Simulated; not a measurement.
# Worked example: the barrier

An elementary step of CH₆Cl₃Si₂, doublet (SiCl₃ ([Cl][Si]([Cl])[Cl]) + CH₆Si ([CH3][SiH3]) → SiHCl₃ ([Cl][SiH]([Cl])[Cl]) + CH₅Si ([CH2][SiH3]); bonds formed: H1–Si4; bonds broken: H1–C2). “Start” is the structure reached by relaxing down from the saddle towards the reactants; PBE0-D4/def2-TZVP structures. The saddle:

H1  (0.326, -0.007, 0.694)
C2  (-0.001, -1.363, -0.075)
Si3  (-0.697, -0.724, -1.667)
Si4  (0.597, 1.370, 1.447)
Cl5  (2.398, 1.330, 2.402)
Cl6  (-0.878, 1.710, 2.813)
Cl7  (0.598, 2.873, 0.069)
H8  (0.999, -1.788, -0.047)
H9  (-0.667, -1.780, 0.678)
H10  (0.362, -0.011, -2.425)
H11  (-1.811, 0.218, -1.378)
H12  (-1.227, -1.830, -2.513)
(Å)

Computed with an electronic-structure code (basis: def2-TZVPP and def2-QZVPP); correlated methods freeze the cores; orbitals are unrestricted.

Energies in eV:

| quantity | saddle | start |
| --- | --- | --- |
| Hartree–Fock, triple zeta (X = 3) | -54365.22977 | -54366.22688 |
| Hartree–Fock, quadruple zeta (X = 4) | -54366.81365 | -54367.81215 |
| MP2 correlation, X = 3 | -26.64036 | -26.62970 |
| MP2 correlation, X = 4 | -29.07925 | -29.05594 |
| CCSD(T) correlation, X = 3 | -30.32667 | -30.20142 |

Question: Work out the barrier at the basis limit: extrapolate Hartree–Fock as E(X) = E∞ + A exp(−7.88 √X) and the MP2 correlation as E(X) = E∞ + B X^−2.97 (the exponents that Neese and Valeev fitted for def2-TZVPP and QZVPP), then add CCSD(T) − MP2 in triple zeta.

Answer: Each step is linear, so take the differences first (saddle − start): Hartree–Fock 0.99711 (X = 3) and 0.99850 (X = 4); MP2 correlation -0.01066 and -0.02331; CCSD(T) correlation -0.12525.
Two points give E∞ = E(4) + w [E(4) − E(3)], with w = 1/(exp(7.88 (2 − √3)) − 1) = 0.1377 for Hartree–Fock and w = 1/((4/3)^2.97 − 1) = 0.7407 for the correlation.
Hartree–Fock: 0.99850 + 0.1377 × 0.00139 = 0.9987 eV.
MP2 correlation: -0.02331 + 0.7407 × (-0.01265) = -0.0327 eV.
CCSD(T) − MP2: -0.12525 − (-0.01066) = -0.1146 eV.
Sum: 0.9987 + (-0.0327) + (-0.1146) = 0.8514 eV, or 19.63 kcal/mol. Plain CCSD(T) in triple zeta gives 0.8719 eV, so the larger basis shifts the result by -0.0205 eV.

The T1 diagnostic stays at or below 0.013. ⟨S²⟩ of the unrestricted Hartree–Fock references: 0.75 to 0.78 (a pure state has 0.75).

Radical steps of this kind take place in plasma deposition and etching.

Labels in which every atom is bracketed show which atoms are joined, not bond orders.

For scale, one of the runs: CCSD(T)/def2-TZVPP, 325 basis functions, launched by `dft run in.yaml --threads 4 --pin off --events-out ev --progress --plain --max-ram 66560MiB --backend cuda --devices 0, --max-vram 37GiB`. Hardware: 4 CPU threads of an AMD EPYC 7R13 and a share of one NVIDIA H100, shared host. Wall time 35 s; peak host memory 0.87 GiB.
